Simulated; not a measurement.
Ni+, configuration [Ar] 3d9 (the NIST ground configuration). Method: non-relativistic Kohn-Sham, r2SCAN, spin-polarised, spherical densities, point nucleus; open shells are filled with parallel spins first; meta-GGA in the generalised Kohn-Sham scheme; computed with a radial shooting solver on a logarithmic mesh with Libxc functionals.

Local quantities along the radius. ELF = 1/(1 + alpha^2) is the electron localisation function; alpha = (tau - tau_W)/tau_unif compares the Pauli kinetic energy density with that of the uniform gas (summed over spins); s = |grad rho|/(2 (3 pi^2)^(1/3) rho^(4/3)) is the reduced gradient; 4 pi r^2 rho is in e/bohr; -r V(r) is the screened charge that the Kohn-Sham potential of spin up presents (atomic units).

| r (bohr) | ELF | alpha | s | 4 pi r^2 rho | -r V(r) |
|---|---|---|---|---|---|
| 0.00424 | 1.000 | 0.01796 | 0.3974 | 2.661 | 27.60 |
| 0.004781 | 1.000 | 0.01871 | 0.4013 | 3.283 | 27.55 |
| 0.005434 | 1.000 | 0.01965 | 0.4062 | 4.088 | 27.48 |
| 0.006127 | 1.000 | 0.02071 | 0.4113 | 5.000 | 27.41 |
| 0.006963 | 1.000 | 0.02207 | 0.4176 | 6.163 | 27.32 |
| 0.007851 | 0.999 | 0.02361 | 0.4244 | 7.456 | 27.23 |
| 0.008923 | 0.999 | 0.02561 | 0.4327 | 9.072 | 27.12 |
| 0.01006 | 0.999 | 0.02792 | 0.4416 | 10.82 | 27.00 |
| 0.01134 | 0.999 | 0.03079 | 0.4518 | 12.81 | 26.87 |
| 0.01289 | 0.999 | 0.03465 | 0.4644 | 15.18 | 26.72 |
| 0.01454 | 0.998 | 0.03929 | 0.4780 | 17.61 | 26.55 |
| 0.01652 | 0.998 | 0.04573 | 0.4947 | 20.38 | 26.35 |
| 0.01863 | 0.997 | 0.05371 | 0.5128 | 23.05 | 26.15 |
| 0.02117 | 0.996 | 0.06521 | 0.5352 | 25.88 | 25.90 |
| 0.02387 | 0.994 | 0.08006 | 0.5593 | 28.37 | 25.64 |
| 0.02691 | 0.990 | 0.1008 | 0.5868 | 30.54 | 25.36 |
| 0.03059 | 0.983 | 0.1326 | 0.6200 | 32.34 | 25.04 |
| 0.03449 | 0.970 | 0.1766 | 0.6544 | 33.39 | 24.70 |
| 0.0392 | 0.942 | 0.2472 | 0.6936 | 33.71 | 24.30 |
| 0.0442 | 0.892 | 0.3477 | 0.7299 | 33.24 | 23.90 |
| 0.05023 | 0.794 | 0.5096 | 0.7618 | 32.01 | 23.41 |
| 0.05664 | 0.652 | 0.7303 | 0.7755 | 30.39 | 22.86 |
| 0.06386 | 0.490 | 1.020 | 0.7597 | 28.68 | 22.24 |
| 0.07258 | 0.353 | 1.355 | 0.6953 | 27.21 | 21.60 |
| 0.08183 | 0.288 | 1.572 | 0.5899 | 26.60 | 21.02 |
| 0.093 | 0.290 | 1.567 | 0.4571 | 27.13 | 20.38 |
| 0.1049 | 0.355 | 1.348 | 0.3543 | 28.81 | 19.64 |
| 0.1192 | 0.483 | 1.035 | 0.2973 | 31.60 | 18.93 |
| 0.1344 | 0.619 | 0.7845 | 0.2954 | 34.55 | 18.20 |
| 0.1515 | 0.727 | 0.6134 | 0.3303 | 37.02 | 17.40 |
| 0.1722 | 0.793 | 0.5105 | 0.3942 | 38.21 | 16.49 |
| 0.1942 | 0.815 | 0.4769 | 0.4715 | 37.33 | 15.61 |
| 0.2207 | 0.792 | 0.5118 | 0.5675 | 34.16 | 14.67 |
| 0.2488 | 0.708 | 0.6416 | 0.6621 | 29.57 | 13.74 |
| 0.2828 | 0.520 | 0.9614 | 0.7401 | 24.08 | 12.62 |
| 0.3188 | 0.311 | 1.490 | 0.7349 | 19.60 | 11.59 |
| 0.3595 | 0.199 | 2.004 | 0.5977 | 16.78 | 10.69 |
| 0.4086 | 0.209 | 1.947 | 0.3707 | 16.02 | 9.594 |
| 0.4606 | 0.335 | 1.410 | 0.2290 | 17.05 | 8.824 |
| 0.5236 | 0.541 | 0.9202 | 0.2133 | 18.98 | 7.946 |
| 0.5903 | 0.685 | 0.6774 | 0.2695 | 20.37 | 7.064 |
| 0.6709 | 0.757 | 0.5670 | 0.3572 | 20.50 | 6.116 |
| 0.7564 | 0.772 | 0.5435 | 0.4483 | 19.09 | 5.283 |
| 0.8529 | 0.752 | 0.5742 | 0.5462 | 16.51 | 4.571 |
| 0.9694 | 0.694 | 0.6639 | 0.6606 | 13.09 | 3.909 |
| 1.093 | 0.603 | 0.8118 | 0.7782 | 9.880 | 3.367 |
| 1.242 | 0.472 | 1.058 | 0.9149 | 6.912 | 2.862 |
| 1.401 | 0.341 | 1.391 | 1.052 | 4.746 | 2.460 |
| 1.592 | 0.223 | 1.865 | 1.207 | 3.084 | 2.150 |
| 1.795 | 0.146 | 2.414 | 1.368 | 2.019 | 1.939 |
| 2.024 | 0.096 | 3.064 | 1.562 | 1.301 | 1.766 |
| 2.3 | 0.061 | 3.915 | 1.842 | 0.7944 | 1.643 |
| 2.593 | 0.039 | 4.994 | 2.215 | 0.4822 | 1.547 |
| 2.947 | 0.022 | 6.717 | 2.800 | 0.2674 | 1.459 |
| 3.323 | 0.011 | 9.321 | 3.615 | 0.1435 | 1.383 |
| 3.777 | 0.005 | 14.11 | 4.938 | 0.06734 | 1.307 |
| 4.258 | 0.002 | 22.31 | 6.880 | 0.02992 | 1.240 |

On this mesh the ELF has minima near r = 0.082, 0.36 bohr, which separate the shells, and maxima near 0.19 (0.81), 0.76 (0.77).

Timing: the calculation behind this took 0.19 s (wall time) on one thread (processor not recorded).
